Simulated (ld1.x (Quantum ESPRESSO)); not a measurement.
**revPBE PAW dataset for Cu, scalar-relativistic all-electron reference.**

ld1.x (Quantum ESPRESSO) 7.5 input, shortened:

```
&input
   title='Cu', zed=29., rel=1, dft='REVPBE', iswitch=3,
   config='[Ar] 3d10 4s1 4p0'
 /
 &inputp
   pseudotype=3, lpaw=.true., tm=.true., lloc=-1, rcloc=1.60,
   nlcc=.false.,
   which_augfun='BESSEL', rmatch_augfun=0.60
 /
6
4S  1  0   1.00   0.00  1.85  2.35  0.0
4S  1  0   0.00   1.30  1.85  2.35  0.0
4P  2  1   0.00   0.00  2.55  3.35  0.0
4P  2  1   0.00   3.75  2.55  3.35  0.0
3D  3  2  10.00   0.00  0.65  0.80  0.0
3D  3  2   0.00   0.80  0.65  0.80  0.0
 &test
   configts(1)='3d10 4s1 4p0'
 /
```

All-electron outer shells of the reference configuration (revPBE, scalar-relativistic, ld1.x):

```tsv
shell	level (eV)	outermost node (bohr)	outermost maximum (bohr)
3s	-114.72	0.29	0.61
3p	-72.11	0.26	0.62
3d	-4.96	–	0.60
4s	-4.51	0.89	2.27
4p	-0.68	0.97	3.74
```

Calculated quality:

```json
{"Cutoffs needed": "230 Ry and 300 Ry (the cutoffs (Ry, on a coarse ladder) from which the occupation-weighted sum of valence levels, in a spherical-Bessel basis at the reference potential, stays within 10 and 1 mRy of its value at 400 Ry)", "Ghost test": "no extra level below or beside the all-electron valence levels (s, p, d, f tested) (spherical-Bessel basis up to 400 Ry, 20 bohr box)", "Largest excitation error": "-2032 meV (all-electron minus pseudo) for 3d7 4s0 4p0, out of 7 test configurations", "Lowest eigenvalue of the overlap operator": "0.34 (s channel)"}
```

Generation and tests took about 2.2 s on one core of a shared server CPU.
